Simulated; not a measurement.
Method: PBE-D3(BJ)/def2-TZVP // PBE0-D3(BJ)/def2-SVP. All species are isolated molecules in the gas phase. One relaxed conformer stands for a flexible species; it need not be the lowest.  In the def2 sets, heavy atoms carry core potentials.

Reference species (SMILES): `[Bi]([OH])([CH2]CCC)[OH]` (neutral, multiplicity 1).

The HOMO is -6.04 eV and the HOMO–LUMO gap comes out as 4.53 eV. The LUMO is -1.51 eV.

After one change: the HOMO goes up by 0.50 eV; the HOMO–LUMO gap drops by 0.60 eV; the LUMO decreases by 0.10 eV.

Q: Which change was made? The new species is one of these.
A) `[OH][Bi]([OH])[C](F)(F)F` (H–O–Bi–O torsion 59°, O–Bi–O–H torsion -57°)
B) `C[C](C)(C)[Bi]([OH])[OH]`
C) `C[CH](C)[Bi]([OH])[OH]`
D) `C=[CH][Bi]([OH])[OH]`

A: B, `C[C](C)(C)[Bi]([OH])[OH]`
